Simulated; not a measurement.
Cl III, 15 electrons, occupied as [Ne] 3s1 3p3 4p1 (not the ground configuration). Method: scalar-relativistic Kohn-Sham, LDA (Slater exchange, Perdew-Wang correlation), spin-polarised, spherical densities, point nucleus; open shells are filled with parallel spins first; computed with a radial shooting solver on a logarithmic mesh with Libxc functionals.

Normalised radial functions P(r) = r R(r), r in bohr:

```
   r/bohr * 2s down (the largest magnitude, 1.56, reaches the edge; | marks zero)
 0.008523                             |    *
 0.009764                             |     *
   0.0111                             |     *
  0.01271                             |      *
  0.01445                             |      *
  0.01656                             |       *
  0.01897                             |        *
  0.02156                             |         *
   0.0247                             |          *
  0.02807                             |          *
  0.03216                             |           *
  0.03655                             |           *
  0.04188                             |            *
   0.0476                             |            *
  0.05453                             |            *
  0.06198                             |           *
    0.071                             |          *
   0.0807                             |        *
  0.09246                             |      *
   0.1059                             |   *
   0.1204                             |*
   0.1379                          *  |
   0.1568                      *      |
   0.1796                 *           |
   0.2041             *               |
   0.2339         *                   |
   0.2658     *                       |
   0.3045   *                         |
   0.3461  *                          |
   0.3965  *                          |
   0.4543    *                        |
   0.5163      *                      |
   0.5915          *                  |
   0.6723              *              |
   0.7703                  *          |
   0.8755                     *       |
    1.003                        *    |
     1.14                          *  |
    1.306                           * |
    1.484                            *|
    1.701                             *
    1.933                             *
    2.214                             *
    2.537                             *
    2.883                             *
    3.304                             *
    3.755                             *
    4.302                             *
    4.889                             *
    5.601                             *
    6.366                             *
    7.294                             *
    8.289                             *
    9.497                             *
    10.79                             *
    12.37                             *
```

2s down: eigenvalue -288.21 eV, 1 radial node at r = 0.124 bohr, <r> = 0.444 bohr, 90 % of the charge inside 0.694 bohr.

The calculation behind this took 0.15 s (wall time) on one thread of Arm Neoverse N1. The host was shared with other jobs, which can slow a run.
